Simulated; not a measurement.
A set of 12 reactions (substitution), with CCSD(T)/CBS values in kJ/mol:

```
                                                                                    reaction     ΔE
                                                `C=NCS[SiH3]` + CH₃OH → `COCS[SiH3]` + `C=N`   13.4
                                                       `COCC#N` + `O=CO` → `N#COC=O` + `COC`  112.6
                                        `C[SiH2]C[SiH2]Cl` + HCl → `ClC[SiH2]Cl` + `C[SiH3]`   83.5
                                    `CC(F)CF` + `[BH2][AlH][OH]` → `[BH2][AlH][O]C` + `FCCF`   82.8
                                                        `COCC#N` + `CCO` → `CCOCC#N` + CH₃OH    2.8
                 `C[CH](C)[Mg][NH2]` + `[NH2][Ge][SH]` → `C[S][Ge][NH2]` + `C[CH2][Mg][NH2]`    3.8
             `C[CH2][Ge][CH2]C` + `[OH][Ga]([F])[Cl]` → `CC[O][Ga]([F])[Cl]` + `C[CH2][GeH]`   71.2
                                     `NC(S)C[SiH3]` + `O[SiH2]O` → `O[SiH2]OC[SiH3]` + `NCS`   91.7
                                                     `CCC[SiH2]S` + H₂S → `SC[SiH2]S` + `CC`    8.4
                 `[CH3][Al]([CH3])[CH2]S` + `[OH][AlH2]` → `[AlH2][O]CS` + `[CH3][AlH][CH3]`   88.8
                                            `CC(F)[SiH2]N` + H₂Te → `CC(F)[TeH]` + `N[SiH3]`   23.1
`CC(C)B(N)C(C)C` + `[NH2][Sn]([Cl])([Cl])[Cl]` → `CC(C)[NH][Sn]([Cl])([Cl])[Cl]` + `CC(C)BN`   40.5
```

Gas-phase electronic energies from the program, PBE0-D4/def2-TZVP geometries. CCSD(T)/CBS is the MP2 limit (def2-TZVPP, def2-QZVPP) plus CCSD(T) − MP2 in def2-TZVPP, frozen cores. This one scheme is used for every species. Functionals use def2-TZVPP. def2 core potentials past Kr. For Ga, Ge, Mg, Sn, Te outer-core shells are correlated without core-valence functions, which leaves a few kJ/mol of doubt a bond. Scalar relativity is left out up to krypton. Each species was taken in one conformer, which may not be the lowest. Close contacts that the SMILES don't draw, and that count in the energies: S···Al 2.52 Å in `[CH3][Al]([CH3])[CH2]S`; S···Al 2.54 Å in `[AlH2][O]CS`.

Q: Give the mean, mean absolute and largest difference (level minus CCSD(T)/CBS, kJ/mol) for: r2SCAN-D4, PBE0-D4, ωB97X-V, ωB97M-V, B2PLYP, PBE, r2SCAN, HF/def2-TZVPP, MP2/def2-TZVPP, CCSD/def2-TZVPP, MP2/def2-QZVPP, SCS-MP2/def2-QZVPP, HF/CBS(def2), CCSD/CBS(def2). (An estimate is asked.)

A: Computed: 
```
             level  mean  mean absolute  largest
         r2SCAN-D4  -2.9            4.2     -9.2
           PBE0-D4  -2.4            4.1    -10.4
           ωB97X-V  -3.7            5.2    -12.4
           ωB97M-V  -1.2            3.4      8.4
            B2PLYP  -4.0            4.7    -10.0
               PBE  -6.1            6.8    -13.7
            r2SCAN  -3.4            4.7     -9.5
     HF/def2-TZVPP  -7.7           10.1    -28.1
    MP2/def2-TZVPP   2.9            3.3      9.1
   CCSD/def2-TZVPP  -0.4            3.2     -6.0
    MP2/def2-QZVPP   3.0            3.9     10.2
SCS-MP2/def2-QZVPP  -0.8            1.4     -3.4
      HF/CBS(def2)  -7.9           10.2    -28.4
    CCSD/CBS(def2)   0.0            1.2     -3.2
```

The largest T1 diagnostic in the set is 0.017, for `N#COC=O` (customary mark 0.02).

CCSD(T)/CBS is a level of theory with its own doubt, and the functionals carry their triple-zeta basis error, so these figures describe this set and don't rank the functionals.

Wall-clock times of runs on species here (2 to 24 atoms): PBE0-D4/def2-TZVPP single point (46 runs), 0.2 to 20 s each on 2 to 4 threads, plus one NVIDIA H100 GPU for 7 of the runs; B97M-V/def2-TZVPP single point (39 runs), 0.55 to 20 s each on 2 to 4 threads, plus one NVIDIA H100 GPU for 4 of the runs; wB97M-V/def2-TZVPP single point (46 runs), 0.7 to 32 s each on 2 to 4 threads, plus one NVIDIA H100 GPU for 7 of the runs; MP2/def2-QZVPP single point (34 runs), 4.3 to 39 s each on 2 to 4 threads, plus one NVIDIA H100 GPU for 8 of the runs; CCSD(T)/def2-TZVPP single point (46 runs), 0.25 s to 14 min each on 2 to 4 threads, plus one NVIDIA H100 GPU for 10 of the runs; PBE0-D4/def2-TZVP vibrational analysis (38 runs), 1.5 s to 8.9 min each on 2 to 4 threads, plus one NVIDIA H100 GPU for 3 of the runs. They ran on various AMD EPYC, Arm Neoverse and Intel Xeon processors (where recorded). Some hosts and some GPUs were shared, and the program was a development build.
